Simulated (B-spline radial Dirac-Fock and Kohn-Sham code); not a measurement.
**EELS cross sections of the Th O1 (5s) edge**

System: atomic thorium in the configuration [Rn] 6d2 7s2. Method: the first Born approximation with generalised oscillator strengths from a Dirac-Hartree-Slater potential (longitudinal and transverse terms; continuum final states only, so no white lines or fine structure). Computed with a radial B-spline solver. The edge is taken at 290.0 eV (tabulated value).

Input of the calculation (task.json; shells as n, l, electrons):

```json
{"items": [{
  "Z": 90,
  "q": 0,
  "cfg": [[1, 0, 2], [2, 0, 2], [2, 1, 6], [3, 0, 2], [3, 1, 6], [3, 2, 10], [4, 0, 2], [4, 1, 6], [4, 2, 10], [4, 3, 14], [5, 0, 2], [5, 1, 6], [5, 2, 10], [6, 0, 2], [6, 1, 6], [6, 2, 2], [7, 0, 2]],
  "A": 232,
  "rrms": 5.7848,
  "do": "eels",
  "beams": [[60, 5], [60, 50], [80, 5], [80, 50], [100, 10], [100, 100], [120, 5], [120, 50], [120, 100], [200, 5], [200, 10], [300, 5], [300, 10], [300, 100]],
  "edges": {"O1": 290.0}
}]}
```

Run with: `python xray2_run.py task.json out`

Generalised oscillator strength df/dE of the whole subshell in 10⁻³ per eV, against momentum transfer:

```
q (1/a₀)  20 eV above  40 eV above  100 eV above  250 eV above
  0.0400        0.460        0.452         0.405         0.309
  0.0527        0.460        0.452         0.405         0.309
  0.0695        0.461        0.452         0.405         0.309
  0.0916        0.461        0.452         0.405         0.309
   0.121        0.461        0.452         0.405         0.310
   0.159        0.462        0.453         0.405         0.310
   0.210        0.463        0.453         0.406         0.310
   0.277        0.465        0.455         0.406         0.310
   0.365        0.469        0.457         0.407         0.311
   0.481        0.478        0.462         0.408         0.312
   0.634        0.498        0.474         0.412         0.314
   0.836        0.544        0.501         0.419         0.318
    1.10        0.654        0.572         0.440         0.325
    1.45        0.928        0.763         0.505         0.338
    1.91         1.57         1.26         0.717         0.364
    2.52         2.85         2.38          1.37         0.442
    3.33         4.39         4.04          2.93         0.750
    4.39         4.31         4.47          4.62          1.80
    5.78         1.82         2.16          3.41          3.07
    7.62        0.171        0.255         0.733          1.63
    10.0      0.00209      0.00435        0.0297         0.148
    13.2      0.00392      0.00405       0.00451       0.00493
    17.5      0.00292      0.00315       0.00389       0.00620
    23.0     0.000117     0.000133      0.000172      0.000317
    30.3     8.18e-05     8.98e-05      0.000103      0.000137
    40.0     2.16e-05     2.36e-05      2.80e-05      4.02e-05
```

As q goes to zero the values tend to the optical oscillator strength. At 250 eV above the edge the largest value on this grid is at q = 5.78 per a₀; a free electron at rest would take up the loss of 540 eV at q = 6.30 per a₀, where the Bethe ridge forms once the loss is well above the edge energy.
